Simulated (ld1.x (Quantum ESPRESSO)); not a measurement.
**Pseudopotential generation for Sc (Z = 21): PAW, PBE, scalar-relativistic.**

```json
{"Element": "Sc", "Generator": "ld1.x (Quantum ESPRESSO) 7.5", "Type": "PAW", "Functional": "PBE", "Relativity": "scalar-relativistic", "Frozen core": "[Ne] 3s2", "Valence charge": "9", "Reference configuration": "3p6 3d1 4s1 4p0 (charge +1)", "Partial waves": "4s (bound): rcut 2.25, rcutus 2.40 bohr; 4s channel at -0.2 Ry: rcut 2.25, rcutus 2.40 bohr; 3p (bound): rcut 1.90, rcutus 2.30 bohr; 4p (bound, empty): rcut 1.90, rcutus 2.30 bohr; 3d (bound): rcut 2.00, rcutus 2.35 bohr; 3d channel at 1.2 Ry: rcut 2.00, rcutus 2.35 bohr", "Local potential": "all-electron potential smoothed inside 1.80 bohr (lloc = -2)", "Core correction": "Bessel-smoothed model core inside 1.20 bohr", "Augmentation charge": "PSQ, inside the norm-conserving radii"}
```

All-electron outer shells of the reference configuration (PBE, scalar-relativistic, ld1.x):

```json
{"shell": "3s", "level (eV)": "-62.04", "outermost node (bohr)": "0.42", "outermost maximum (bohr)": "0.92"}
{"shell": "3p", "level (eV)": "-40.62", "outermost node (bohr)": "0.39", "outermost maximum (bohr)": "0.97"}
{"shell": "3d", "level (eV)": "-9.97", "outermost node (bohr)": "–", "outermost maximum (bohr)": "1.10"}
{"shell": "4s", "level (eV)": "-9.73", "outermost node (bohr)": "1.32", "outermost maximum (bohr)": "2.91"}
{"shell": "4p", "level (eV)": "-6.32", "outermost node (bohr)": "1.47", "outermost maximum (bohr)": "3.55"}
```

Does the generator finish with these settings?

No. ld1.x (Quantum ESPRESSO) 7.5 stopped with "run_pseudo: Errors in PS-KS equation": the pseudo-atom solver did not find the valence states with the expected number of nodes, which is the usual sign of a ghost state. Before that it printed "Warning: n=1, l=0 expected 0 nodes, found 1".

The run behind this lasted 0.91 s of wall time on one thread (processor not recorded).
